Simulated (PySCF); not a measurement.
Below is a simulated gas-phase Si 2p photoelectron spectrum of `N#[C][GeH2][O][SiH3]`.

Every computed line was given a Gaussian of 0.7 eV full width at half maximum and an area set by the number of equivalent atoms (split 2:1 within a doublet); the highest printed point is 100. The calculation used delta-SCF UKS SCAN, pcX-2 on the ionised atom, pcseg-1 elsewhere, spin-free X2C (PySCF).

```tsv
binding energy (eV)	intensity
106.7	0
106.8	1
106.9	3
107.0	6
107.1	13
107.2	23
107.3	39
107.4	58
107.5	77
107.6	92
107.7	100
107.8	99
107.9	92
108.0	83
108.1	74
108.2	66
108.3	59
108.4	52
108.5	42
108.6	32
108.7	22
108.8	13
108.9	7
109.0	4
109.1	2
109.2	1
109.3	0
```

Count the maxima, the lines and the sites behind this envelope.

The curve has 1 maximum (at 107.7 eV). Under it lie 2 lines from 1 inequivalent silicon site, drawn as a 2p3/2, 2p1/2 pair. At this width some lines have no maximum of their own.

Decompose the envelope and assign each component. Numbering: `[N:1]#[C:2][GeH2:3][O:4][SiH3:5]`.

| position (eV) | relative area | line | atoms | environment |
| --- | --- | --- | --- | --- |
| 107.70 | 0.67 | Si 2p3/2 | Si5 | oxygen-bound silicon |
| 108.32 | 0.33 | Si 2p1/2 | Si5 | oxygen-bound silicon |

The curve has no shake-up lines and no vibrational structure. Spin–orbit and ligand-field terms were added within each 2p shell after the spin-free SCF. 2p1/2 minus 2p3/2 (ligand field included): Si 0.63 eV. The structure is a single PBE0-D3(BJ)/def2-SVP conformer in the gas phase; no vibrational or solvent corrections.

Hardware: one thread, x86-64 server, no GPU (shared host). Cost: 59 s.

The values belong to the conformer `[N:1]#[C:2][GeH2:3][O:4][SiH3:5]`: C2–Ge3–O4–Si5 -18°.
